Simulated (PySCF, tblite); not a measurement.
Isomers of C5H10O2SSi2. Computed with GFN2-xTB (tblite): harmonic, unscaled wavenumbers at the GFN2-xTB geometry, gas phase. The method is semi-empirical: single wavenumbers can be off by several per cent or more. Modes of hydrogen on silicon and sulfur can be 10 to 20 % off. One conformer each.

Electronic energies: PBE0/pcSseg-1 single points on the GFN2-xTB geometries (PySCF, gas phase).

```csv
SMILES,"electronic energy, lowest = 0 (kJ/mol)"
C#C[C@H]1[SiH2][C@@H](S(C)(=O)=O)[SiH2]1,504.3
[SiH3][C@H](O[SiH2]S)c1ccco1,99.3
C#C[C@@]1([S@](C)=O)C[SiH2]O[SiH2]1,258.7
O[Si@@H](Cc1ccco1)[SiH2]S,0.0
```

Question: How do GFN2-xTB zero-point energies change the relative energies?

Answer: 
```
                                  SMILES  ZPE (kJ/mol)  of it from modes above 1550 cm⁻¹  electronic (kJ/mol)  with ZPE, lowest = 0 (kJ/mol)  lowest mode (cm⁻¹)  rings
               O[Si@@H](Cc1ccco1)[SiH2]S         351.6                             178.5                  0.0                            0.0                  17      1
            [SiH3][C@H](O[SiH2]S)c1ccco1         340.9                             167.4                 99.3                           88.5                  20      1
     C#C[C@@]1([S@](C)=O)C[SiH2]O[SiH2]1         346.3                             180.1                258.7                          253.4                  34      1
C#C[C@H]1[SiH2][C@@H](S(C)(=O)=O)[SiH2]1         341.5                             179.3                504.3                          494.1                  20      1
```

The zero-point energies span 10.7 kJ/mol, from `[SiH3][C@H](O[SiH2]S)c1ccco1` to `O[Si@@H](Cc1ccco1)[SiH2]S`. The order is unchanged.

Question: And how do the electronic energies of GFN2-xTB itself compare?

Answer: `O[Si@@H](Cc1ccco1)[SiH2]S` 29.5; `[SiH3][C@H](O[SiH2]S)c1ccco1` 0.0; `C#C[C@@]1([S@](C)=O)C[SiH2]O[SiH2]1` 158.5; `C#C[C@H]1[SiH2][C@@H](S(C)(=O)=O)[SiH2]1` 488.3 kJ/mol, lowest = 0. Against the energies above, taken from the same isomer `O[Si@@H](Cc1ccco1)[SiH2]S`, the largest difference is 129.7 kJ/mol.

Wall time of the runs with 20 atoms in the input: PBE0/pcSseg-1 NMR shielding in PySCF (4 runs), 1.8 to 2.2 min each. They ran on one thread of Arm Neoverse N1. Each time covers all that its run computed. The hosts were shared with other jobs, which can slow a run.
